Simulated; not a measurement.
`CCCCBr` + `[CH3][ZnH]` → `C[CH2][Zn][CH3]` + `CCBr`  (formal exchange of groups at a C–C bond)

Calculated with an electronic-structure code (gas phase, PBE0-D4/def2-TZVP geometries, no zero-point term in ΔE). CBS: MP2 limit from def2 TZ/QZ plus the TZ coupled-cluster correction, frozen cores. Functionals use def2-TZVPP. B3LYP here is the variant with VWN-RPA as its local correlation; programs differ in this. HSE06 is defined as in plane-wave codes. For Br outer-core shells are correlated without core-valence functions, which leaves a few kJ/mol of doubt a bond. Scalar relativity is left out up to krypton. One conformer a species, not always the lowest.

`CCCCBr`:

Z-matrix (Å, degrees):
```
C
C 1 1.518
H 1 1.092 2 111.4
H 1 1.094 2 111.4 3 120.2
H 1 1.094 2 111.1 3 -119.9
C 2 1.519 1 112.5 3 -179.9
H 2 1.094 1 109.9 3 58.3
H 2 1.096 1 109.8 3 -58.2
C 6 1.509 2 114.6 1 178.7
H 6 1.099 2 109.3 1 59.0
H 6 1.095 2 110.1 1 -57.4
Br 9 1.953 6 112.5 2 66.1
H 9 1.089 6 112.2 2 -52.3
H 9 1.088 6 112.1 2 -175.8
```

`[CH3][ZnH]`:

```xyz
6

C    -0.449    0.412   -0.360
Zn    0.783   -0.717    0.627
H    -1.157   -0.189   -0.937
H    -1.026    1.050    0.316
H     0.086    1.061   -1.058
H     1.763   -1.616    1.413
```

`C[CH2][Zn][CH3]`:

Cartesian coordinates in Å:
```
C -1.258 1.693 0.097
C -0.999 0.445 -0.748
Zn 0.454 -0.705 -0.121
C 1.898 -1.848 0.502
H -0.381 2.344 0.145
H -2.080 2.296 -0.303
H -1.522 1.441 1.128
H -1.909 -0.163 -0.805
H -0.777 0.734 -1.782
H 1.819 -2.031 1.577
H 2.873 -1.389 0.313
H 1.881 -2.816 -0.004
```

`CCBr`:

```xyz
8

C     0.194    0.754   -0.219
C    -0.145   -0.696    0.001
Br   -0.536   -1.064    1.876
H     0.406    0.920   -1.280
H     1.074    1.046    0.355
H    -0.634    1.402    0.069
H     0.677   -1.360   -0.257
H    -1.036   -1.002   -0.544
```

(1) Is it downhill or uphill in electronic energy at CCSD(T)/CBS, and by how much? (Estimate.)

(2) What do these levels give: B3LYP-D4, ωB97X-V, HSE06, SCS-MP2/def2-TZVPP, CCSD(T)/def2-TZVPP, HF/def2-QZVPP? (Best estimate.)

Largest T1 diagnostic among the species: 0.014.

Answers

(1) The program gave: Downhill: ΔE = -8.3 kJ/mol.

(2) The calculation gave: B3LYP-D4 -7.6, ωB97X-V -2.9, HSE06 -9.8, SCS-MP2/def2-TZVPP -7.6, CCSD(T)/def2-TZVPP -5.5, HF/def2-QZVPP 1.6 kJ/mol.

From BLYP to BHLYP (50 % exact exchange), in def2-TZVPP and without D4, ΔE moves by +13.3 kJ/mol. At CCSD(T), def2-SVP lies +4.4 kJ/mol from the extrapolated value and def2-TZVPP +2.8 kJ/mol.

Wall-clock times of runs on species here (6 to 14 atoms): CCSD(T)/def2-SVP single point (2 runs), 2.2 to 4.6 s each on 2 threads, plus one NVIDIA H100 GPU for one of the runs; B3LYP-D4/def2-TZVPP single point (4 runs), 1.4 to 16 s each on 2 to 4 threads, plus one NVIDIA H100 GPU for one of the runs; MP2/def2-QZVPP single point (2 runs), 8 to 22 s each on 2 threads, plus one NVIDIA H100 GPU for one of the runs; PBE0-D4/def2-TZVP vibrational analysis (4 runs), 20 s to 2.3 min each on 2 to 4 threads, plus one NVIDIA H100 GPU for 2 of the runs. They ran on AMD EPYC 7R13 or Arm Neoverse V2 (where recorded). Some hosts and some GPUs were shared, and the program was a development build.
